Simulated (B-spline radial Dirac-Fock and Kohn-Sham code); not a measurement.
**Elastic scattering of 78.3 eV electrons by the free fermium atom**

The computed values come from a B-spline atomic structure program: relativistic (Dirac) partial waves in the static field of the Dirac-Fock atom with Furness-McCarthy exchange, without polarisation or absorption potentials. Below a few hundred eV the neglected polarisation potential matters, most of all at small angles.

The run's input, task.json:

```json
{"items": [{
  "Z": 100,
  "q": 0,
  "cfg": [[1, 0, 2], [2, 0, 2], [2, 1, 6], [3, 0, 2], [3, 1, 6], [3, 2, 10], [4, 0, 2], [4, 1, 6], [4, 2, 10], [4, 3, 14], [5, 0, 2], [5, 1, 6], [5, 2, 10], [5, 3, 12], [6, 0, 2], [6, 1, 6], [7, 0, 2]],
  "A": 257,
  "rrms": 5.8852,
  "do": "elastic",
  "energies": [[78.3, 0]],
  "theta": [5, 10, 15, 20, 25, 30, 35, 40, 45, 50, 55, 60, 65, 70, 75, 80, 85, 90, 95, 100, 105, 110, 115, 120, 125, 130, 135, 140, 145, 150, 155, 160, 165, 170, 175]
}]}
```

Command: `python xray2_run.py task.json out`

```
θ (°)  dσ/dΩ (Å²/sr)  Sherman function
    5           40.0             0.006
   10           26.3             0.014
   15           14.0             0.027
   20           6.31             0.047
   25           2.47             0.077
   30          0.833             0.103
   35          0.258             0.006
   40          0.128            -0.427
   45          0.130            -0.632
   50          0.132            -0.649
   55          0.103            -0.684
   60         0.0612            -0.718
   65         0.0317            -0.429
   70         0.0253             0.547
   75         0.0346             0.960
   80         0.0434             0.955
   85         0.0394             0.959
   90         0.0238             0.998
   95         0.0120             0.253
  100         0.0246            -0.811
  105         0.0759            -0.535
  110          0.163            -0.338
  115          0.263            -0.232
  120          0.340            -0.171
  125          0.362            -0.133
  130          0.314            -0.109
  135          0.208            -0.094
  140         0.0871            -0.080
  145         0.0101             0.154
  150         0.0329             0.170
  155          0.186             0.031
  160          0.462             0.008
  165          0.810             0.002
  170           1.15             0.000
  175           1.40             0.000
```

The total elastic cross section is 10.3 Å², the first transport cross section 2.59 Å² and the second, weighted with (3/2) sin²θ, 2.11 Å². The mean deflection is ⟨1 − cos θ⟩ = 0.252, and 13 % of the collisions scatter beyond 90°.

On this grid of angles the cross section has minima near 40°, 70°, 95°, 145°, from interference among the few low partial waves with large phase shifts.
